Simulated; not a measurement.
Reaction (formal exchange of groups at the Si–Cl bond): `C[SiH](F)[SiH2]Cl` + CH₄ → `C[SiH2][SiH](C)F` + HCl

Isolated molecules relaxed with PBE0-D4/def2-TZVP; ΔE leaves out vibrations. CCSD(T)/CBS is the MP2 limit (def2-TZVPP, def2-QZVPP) plus CCSD(T) − MP2 in def2-TZVPP, frozen cores. This one scheme is used for every species. Functionals use def2-TZVPP. One conformer a species, not always the lowest.

`C[SiH](F)[SiH2]Cl`:

```xyz
11

C    -1.674    0.035    0.376
Si    0.065    0.635    0.624
F     0.484    0.446    2.167
Si    1.579   -0.562   -0.713
Cl    0.924   -0.300   -2.660
H    -2.374    0.614    0.983
H    -1.771   -1.019    0.646
H    -1.956    0.146   -0.674
H     0.176    2.086    0.312
H     2.973   -0.060   -0.631
H     1.574   -2.021   -0.430
```

CH₄:

Cartesian coordinates in Å:
```
C 0.000 0.000 0.000
H -0.497 -0.858 0.452
H 0.097 -0.161 -1.073
H 0.990 0.120 0.440
H -0.590 0.898 0.181
```

`C[SiH2][SiH](C)F`:

Z-matrix (Å, degrees):
```
C
Si 1 1.876
H 1 1.092 2 110.9
H 1 1.092 2 110.5 3 120.1
H 1 1.092 2 110.7 3 -120.2
Si 2 2.346 1 112.0 3 -179.5
H 2 1.493 1 110.4 3 60.5
H 2 1.492 1 110.4 3 -57.7
F 6 1.614 2 108.2 1 55.5
C 6 1.861 2 113.4 1 176.0
H 6 1.492 2 110.5 1 -60.4
H 10 1.093 6 110.8 2 -178.1
H 10 1.092 6 111.3 2 -57.3
H 10 1.094 6 110.0 2 62.4
```

HCl:

```xyz
2

Cl    0.252    0.013    0.588
H    -0.252   -0.013   -0.588
```

CCSD(T)/CBS gives +100.8 kJ/mol.

Problem. Another level gave +103.4 kJ/mol. Which?
A. RPA@PBE/def2-TZVPP
B. HF/def2-TZVPP
C. revPBE/def2-TZVPP
D. r2SCAN0-D4/def2-TZVPP

Solution. D. r2SCAN0-D4 103.4, RPA@PBE/def2-TZVPP 93.7, HF/def2-TZVPP 111.7, revPBE 99.1 kJ/mol.

Largest T1 diagnostic among the species: 0.011.

Leaving LDA and LC-ωPBE aside and taking each functional with its dispersion term where it has one, the values, not all of them listed here, spread over 10.1 kJ/mol, from revPBE-D4 to BHLYP-D4. LDA lies −5.8 kJ/mol from PBE without D4. From BLYP to BHLYP (50 % exact exchange), in def2-TZVPP and without D4, ΔE moves by +3.8 kJ/mol.

CCSD(T)/CBS has its own doubt, a few kJ/mol and more with outer-core shells, so smaller differences from it don't rank the levels.

Wall times of runs on species here (2 to 14 atoms): revPBE-D4/def2-TZVPP single point (4 runs), 0.2 to 2 s each on 2 to 4 threads; PBE0-D4/def2-TZVPP single point (4 runs), 0.2 to 3.2 s each on 2 to 4 threads; r2SCAN0-D4/def2-TZVPP single point (4 runs), 0.5 to 4.5 s each on 2 to 4 threads; CCSD(T)/def2-QZVPP single point (2 runs), 0.95 to 4.8 s each on 2 threads; MP2/def2-QZVPP single point (2 runs), 14 to 18 s each on 4 threads; PBE0-D4/def2-TZVP vibrational analysis (4 runs), 1.5 s to 2.2 min each on 2 to 4 threads. They ran on AMD EPYC 9R45 or Intel Xeon at 2.8 GHz (where recorded). Some hosts were shared, so the times are rough. The program was a development build.
